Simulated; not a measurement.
The same atomization along the group F, Cl, Br.

Calculated with an electronic-structure code (gas phase, PBE0-D4/def2-TZVP geometries, no zero-point term in ΔE). CBS: MP2 limit from def2 TZ/QZ plus the TZ coupled-cluster correction, frozen cores. Small cases extrapolate CCSD(T) itself. Functionals use def2-TZVPP. B3LYP here is the variant with VWN-RPA as its local correlation; programs differ in this. No spin–orbit coupling; open shells (•) take unrestricted orbitals. Spin–orbit coupling would lower the free atoms: a little for C, Cl, F, S; clearly for Br. Bonds to Br are less sure, by a few kJ/mol each and by 10 to 20 or more in all where they break to atoms, as the def2 sets lack core-valence functions. Scalar relativity is left out up to krypton.

```tsv
reaction	B3LYP-D4 (kJ/mol)	CCSD(T)/def2-SVP (kJ/mol)	B2PLYP (kJ/mol)	PBE-D4 (kJ/mol)	CCSD(T)/CBS(def2) (kJ/mol)
`Fc1ccsc1` → 4 C• + F• + 3 H• + S•	4051	3848	4020	4255	4044
`Clc1ccsc1` → 4 C• + Cl• + 3 H• + S•	3930	3726	3898	4131	3927
`Brc1ccsc1` → 4 C• + Br• + 3 H• + S•	3881	3682	3851	4079	3884
```

Largest T1 diagnostic: 0.013, for `Fc1ccsc1`.

Extrapolated directly: `Fc1ccsc1` → 4 C• + F• + 3 H• + S•.

For atomizations the MP2-based limit and the directly extrapolated one differ by several kJ/mol either way, and by 10 to 25 for some Ge, Se and Sn compounds, so smaller differences from it don't rank the levels.

Wall times of runs on species here (9 atoms): PBE-D4/def2-TZVPP single point (3 runs), 1.8 to 3.4 s each on 2 to 4 threads; PBE0-D4/def2-TZVP vibrational analysis (3 runs), 52 s to 3.9 min each on 2 to 4 threads, plus one NVIDIA H100 GPU for one of the runs. They ran on various AMD EPYC, Arm Neoverse and Intel Xeon processors. The hosts and some GPUs were shared, so the times are rough. The program was a development build.
